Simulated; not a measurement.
The numbers below are computed, except where a source is named.
Es VI, 94 electrons, occupied as [Rn] 5f8. Code: a radial shooting solver on a logarithmic mesh with Libxc functionals. Model: scalar-relativistic Kohn-Sham, BLYP, spin-unpolarised, spherical densities, finite nucleus; Fermi nuclear charge, rms radius 5.85 fm (estimated from 0.836 A^(1/3) + 0.57 fm). Some entries of the table are withheld. Estimate them.

| orbital | occ. | eigenvalue (hartree) | r(max) (bohr) |
|---|---|---|---|
| 1s | 2 | -5110.555 | 0.007065 |
| 2s | 2 | (1) | 0.04297 |
| 2p | 6 | -796.4854 | 0.03756 |
| 3s | 2 | -256.4207 | 0.1223 |
| 3p | 6 | -204.8074 | 0.1269 |
| 3d | 10 | -164.9292 | 0.1042 |
| 4s | 2 | -69.84436 | 0.2713 |
| 4p | 6 | -53.03182 | 0.2936 |
| 4d | 10 | (2) | 0.2960 |
| 4f | 14 | -22.39100 | 0.2535 |
| 5s | 2 | -17.87636 | 0.5528 |
| 5p | 6 | -12.48304 | (3) |
| 5d | 10 | -7.28225 | 0.6885 |
| 6s | 2 | -4.36963 | 1.142 |
| 6p | 6 | -2.99533 | 1.359 |
| 5f | 8 | -2.48652 | 0.8267 |

Answer. 
(1) 2s eigenvalue (hartree): -985.5555
(2) 4d eigenvalue (hartree): -37.84521
(3) 5p r(max) (bohr): 0.6180

Cost: the run behind this took 0.17 s (wall time) on one thread (processor not recorded).
